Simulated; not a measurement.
Reaction (cleavage of the Si–B bond): `[SiH3]B1C[SiH]1[SiH3]` + `[OH][Al]([OH])[OH]` → `[OH][Al]([OH])[O][SiH3]` + `[SiH3][SiH]1BC1`

Gas-phase electronic energies from the program, PBE0-D4/def2-TZVP geometries. CCSD(T)/CBS adds triple-zeta CCSD(T) − MP2 to the extrapolated MP2 energy (def2 sets, frozen cores). This one scheme is used for every species. DFT in def2-TZVPP. B3LYP here is the variant with VWN-RPA as its local correlation; programs differ in this. Each species was taken in one conformer, which may not be the lowest.

| level | ΔE (kcal/mol) | difference from CCSD(T)/CBS |
| --- | --- | --- |
| PBE-D4 | -19.1 | 5.4 |
| PBE0-D4 | -21.4 | 3.1 |
| B3LYP-D4 | -25.0 | -0.5 |
| ωB97M-V | -25.4 | -0.9 |
| PBE | -19.6 | 4.9 |
| PBE0 | -21.8 | 2.7 |
| B3LYP | -25.8 | -1.3 |
| HF/def2-TZVPP | -32.6 | -8.1 |
| MP2/def2-TZVPP | -25.3 | -0.8 |
| SCS-MP2/def2-TZVPP | -26.8 | -2.3 |
| CCSD/def2-TZVPP | -25.7 | -1.2 |
| HF/def2-QZVPP | -33.3 | -8.8 |
| SCS-MP2/def2-QZVPP | -27.1 | -2.6 |
| HF/CBS(def2) | -33.3 | -8.8 |
| MP2/CBS(def2) | -25.4 | -0.9 |
| CCSD/CBS(def2) | -25.8 | -1.3 |
| CCSD(T)/CBS | -24.5 | 0 |

Largest T1 diagnostic among the species: 0.015.

The D4 term adds +0.8 kcal/mol with B3LYP and +0.5 kcal/mol with PBE0; it sums over pairs of atoms, weighted by their polarisabilities, and B3LYP, whose exchange is more repulsive, gets the larger term. From PBE to PBE0 (25 % exact exchange), in def2-TZVPP and without D4, ΔE moves by −2.3 kcal/mol.

CCSD(T)/CBS has its own doubt, a few kJ/mol and more with outer-core shells, so smaller differences from it don't rank the levels.

Wall-clock times of runs on species here (7 to 14 atoms): PBE-D4/def2-TZVPP single point (4 runs), 1.2 to 3.4 s each on 2 to 4 threads; CCSD(T)/def2-TZVPP single point (4 runs), 3.6 s to 13 min each on 2 to 4 threads, plus one NVIDIA H100 GPU for one of the runs. They ran on various AMD EPYC, Arm Neoverse and Intel Xeon processors. The hosts and some GPUs were shared, and the program was a development build.
